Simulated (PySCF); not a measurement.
Donors bound to Al(CH3)3. Isolated molecules, 0 K electronic values unless said otherwise. One relaxed conformer stands for each flexible species; it need not be the lowest. Strings in code marks are SMILES.

These are M06-2X/def2-TZVP // PBE0-D3(BJ)/def2-SVP (PySCF) values and carry that method's errors. All candidates: neutral, multiplicity 1. Delta-SCF ions had no search for a lower state. Excitations are Tamm–Dancoff values on a coarser integration grid. The basis has no diffuse functions, so Rydberg states are missing or too high.

```json
{
 "S1 excitation (TDA)": "6.25 eV",
 "HOMO": "-7.98 eV",
 "vertical ionisation energy (Delta-SCF)": "8.96 eV"
}
```

### Question
Identify which member has these values.
(A) [Al(CH3)3(H2S)]
(B) `[CH3][Al]([CH3])[CH3]`
(C) [Al(CH3)3(CH3OH)]
(D) [Al(CH3)3(pyridine)]

### Answer
C, [Al(CH3)3(CH3OH)]. The others give [Al(CH3)3(pyridine)]: 4.62 eV, -7.71 eV, 8.59 eV; [Al(CH3)3(H2S)]: 6.26 eV, -8.29 eV, 9.24 eV; `[CH3][Al]([CH3])[CH3]`: 5.58 eV, -8.72 eV, 9.79 eV
